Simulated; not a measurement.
The nuclear charge of neutral neptunium is varied continuously with 93 electrons held in [Rn] 5f4 6d1 7s2. All-electron calculation, Dirac Kohn-Sham, PBE, spin-unpolarised, spherical densities, finite nucleus; open shells fill j = l - 1/2 first; Fermi nuclear charge, rms radius 5.7436 fm. Program: a radial shooting solver on a logarithmic mesh with Libxc functionals. By the Hellmann-Feynman theorem dE/dZ = E(electron-nucleus)/Z, the electronic potential at the nucleus (averaged over a nucleus of fixed radius).

Z,E (hartree),E(electron-nucleus)/Z (hartree),HOMO,e(HOMO) (eV),<r> HOMO (bohr)
92.8,-28699.9282,-799.277,6d3/2,-1.222,3.361
93,-28860.0906,-802.347,6d3/2,-2.470,3.153
93.2,-29020.8675,-805.423,6d3/2,-3.840,2.995
93.4,-29182.2602,-808.505,6d3/2,-5.313,2.867
93.6,-29344.2700,-811.595,6d3/2,-6.880,2.760
93.8,-29506.8985,-814.692,6d3/2,-8.531,2.668
94,-29670.1473,-817.797,6d3/2,-10.261,2.588

The central difference of E at Z = 93 is -802.348 hartree, to compare with the third column; the second derivative is -15.4 hartree.

Cost: 7 timed runs behind this took 0.2 to 0.21 s of wall time each (median 0.2 s), on one thread (processor not recorded).
